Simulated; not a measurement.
Reaction (formal exchange of groups at the Si–O bond): `O=CO[SiH2][SiH2]O` + BH₃ → `B[SiH2][SiH2]O` + `O=CO`

Computed with an electronic-structure code on PBE0-D4/def2-TZVP structures; ΔE is electronic, products minus reactants. CCSD(T)/CBS is the MP2 limit (def2-TZVPP, def2-QZVPP) plus CCSD(T) − MP2 in def2-TZVPP, frozen cores. This one scheme is used for every species. Functionals use def2-TZVPP. B3LYP here is the variant with VWN-RPA as its local correlation; programs differ in this. Each species was taken in one conformer, which may not be the lowest.

CCSD(T)/CBS gives +99.8 kJ/mol.

Problem. Another level gave +89.3 kJ/mol. Which?
A. PBE0/def2-TZVPP
B. HF/def2-TZVPP
C. r2SCAN-D4/def2-TZVPP
D. B3LYP-D4/def2-TZVPP

Solution. C. r2SCAN-D4 89.3, B3LYP-D4 100.0, PBE0 77.6, HF/def2-TZVPP 115.4 kJ/mol.

Largest T1 diagnostic among the species: 0.016.

From PBE to PBE0 (25 % exact exchange), in def2-TZVPP and without D4, ΔE moves by +9.4 kJ/mol. In def2-TZVPP, CCSD(T) changes the Hartree–Fock value by −17.4 kJ/mol (the triples alone add −1.1 kJ/mol) and MP2 changes it by −9.5 kJ/mol. The D4 term adds +8.1 kJ/mol with B3LYP and +4.5 kJ/mol with PBE0; it sums over pairs of atoms, weighted by their polarisabilities, and B3LYP, whose exchange is more repulsive, gets the larger term.

CCSD(T)/CBS has its own doubt, a few kJ/mol and more with outer-core shells, so smaller differences from it don't rank the levels.

Wall times of runs on species here (4 to 12 atoms): PBE0-D4/def2-TZVPP single point (4 runs), 0.45 to 6 s each on 2 threads, plus one NVIDIA H100 GPU for one of the runs; CCSD(T)/def2-QZVPP single point (2 runs), 4.6 s to 8 min each on 2 threads. They ran on various AMD EPYC and Arm Neoverse processors (where recorded). Some hosts and some GPUs were shared with other jobs. The program was a development build.
